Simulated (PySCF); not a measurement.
Isomers of C2H7ClSi2, mass 121.977 u with the commonest isotopes. Theory: PySCF, PBE0-D3(BJ)/def2-SVP geometry optimisation, gas phase. One conformer each, none proved a minimum here; rigid rotors.

Problem. Order these by dipole moment, smallest first.
A. `[SiH3:1]/[CH:2]=[CH:3]\[SiH2:4][Cl:5]` with C2–C3–Si4–Cl5 -52°
B. `Cl[SiH]1C[SiH2]C1`
C. `[Cl:1][CH:2]1[SiH2:3][CH2:4][SiH2:5]1` with Cl1–C2–Si3–C4 -144°, C2–Si3–C4–Si5 20°, Si3–C4–Si5–C2 -20°, Cl1–C2–Si5–C4 144°
D. `[SiH3]/C=C(\[SiH3])Cl`
E. `[SiH3:1]/[CH:2]=[CH:3]/[SiH2:4][Cl:5]` with C2–C3–Si4–Cl5 -2°

Solution. D (0.79 D), E (1.33 D), B (1.54 D), A (1.85 D), C (2.26 D).

Problem. Order these by rotational constant B, smallest first.
A. `[SiH3:1]/[CH:2]=[CH:3]/[SiH2:4][Cl:5]` with C2–C3–Si4–Cl5 -2°
B. `Cl[SiH]1C[SiH2]C1`
C. `[SiH3]/C=C(/[SiH3])Cl`
D. `[CH2:1]=[CH:2][SiH2:3][SiH2:4][Cl:5]` with C1–C2–Si3–Si4 111°, C2–Si3–Si4–Cl5 178°
E. `[Cl:1][CH:2]1[SiH2:3][CH2:4][SiH2:5]1` with Cl1–C2–Si3–C4 -144°, C2–Si3–C4–Si5 20°, Si3–C4–Si5–C2 -20°, Cl1–C2–Si5–C4 144°
F. `[SiH3:1]/[CH:2]=[CH:3]\[SiH2:4][Cl:5]` with C2–C3–Si4–Cl5 -52°

Solution. D (894.9 MHz), A (919.9 MHz), C (1373 MHz), B (1457 MHz), F (1581 MHz), E (1775 MHz).

Problem. Order these by out-of-plane moment Σ m c² = (Ia + Ib − Ic)/2, smallest first.
A. `[SiH3:1]/[CH:2]=[CH:3]/[SiH2:4][Cl:5]` with C2–C3–Si4–Cl5 -2°
B. `[Cl:1][CH:2]1[SiH2:3][CH2:4][SiH2:5]1` with Cl1–C2–Si3–C4 -144°, C2–Si3–C4–Si5 20°, Si3–C4–Si5–C2 -20°, Cl1–C2–Si5–C4 144°
C. `Cl[SiH]1C[SiH2]C1`
D. `[SiH3:1]/[CH:2]=[CH:3]\[SiH2:4][Cl:5]` with C2–C3–Si4–Cl5 -52°
E. `[CH2:1]=[CH:2][SiH2:3][SiH2:4][Cl:5]` with C1–C2–Si3–Si4 111°, C2–Si3–Si4–Cl5 178°

Solution. A (5.92 u·Å²), B (13.66 u·Å²), E (16.99 u·Å²), D (22.83 u·Å²), C (36.75 u·Å²).

| SMILES | point group | Ia (u·Å²) | Ib (u·Å²) | Ic (u·Å²) | κ | μa (D) | μb (D) | μc (D) |
| --- | --- | --- | --- | --- | --- | --- | --- | --- |
| ClC1[SiH2]C[SiH2]1 | Cs | 130.24 | 284.68 | 387.59 | -0.63 | 2.12 | 0.00 | 0.77 |
| [SiH3]/C=C/[SiH2]Cl | near Cs | 91.44 | 549.37 | 628.97 | -0.95 | 0.68 | 1.15 | 0.01 |
| [SiH3]/C=C(/[SiH3])Cl | Cs | 133.87 | 368.20 | 490.15 | -0.75 | 0.42 | 1.15 | 0.00 |
| C=C[SiH2][SiH2]Cl | C1 | 65.78 | 564.73 | 596.53 | -0.99 | 2.23 | 0.76 | 0.09 |
| Cl[SiH]1C[SiH2]C1 | Cs | 98.07 | 346.76 | 371.33 | -0.95 | 1.40 | 0.02 | 0.64 |
| [SiH3]/C=C\[SiH2]Cl | C1 | 154.12 | 319.56 | 428.02 | -0.62 | 0.72 | 1.71 | 0.02 |
| [SiH3]/C=C(\[SiH3])Cl | Cs | 152.28 | 362.03 | 502.39 | -0.66 | 0.74 | 0.28 | 0.00 |

Cost: 7 timed runs behind this (PBE0-D3(BJ)/def2-SVP geometry optimisation; inputs of 12 atoms) took 25 to 95 s of wall time each (median 65 s), on one thread of various Arm Neoverse processors. The hosts were shared, so the times are rough.
